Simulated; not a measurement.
Problem. The polonium ion Po13+ is in [Xe] 4f14 5d3. Calculated with a radial shooting solver on a logarithmic mesh with Libxc functionals: scalar-relativistic Kohn-Sham, LDA (Slater exchange, Perdew-Wang correlation), spin-polarised, spherical densities, finite nucleus; Fermi nuclear charge, rms radius of each element as measured or else 0.836 A^(1/3) + 0.57 fm. Open shells are filled with parallel spins first. One electron is removed from 5s, 5d, 4f, 5p in turn, with full relaxation. Which removal costs least, and what does each cost?

Solution. 5d 257.49 eV; 5p 338.31 eV; 5s 410.15 eV; 4f 431.40 eV. The 5d electron leaves first.

Timing: 5 timed runs behind this took 0.33 to 0.34 s of wall time each (median 0.34 s), on one thread (processor not recorded).
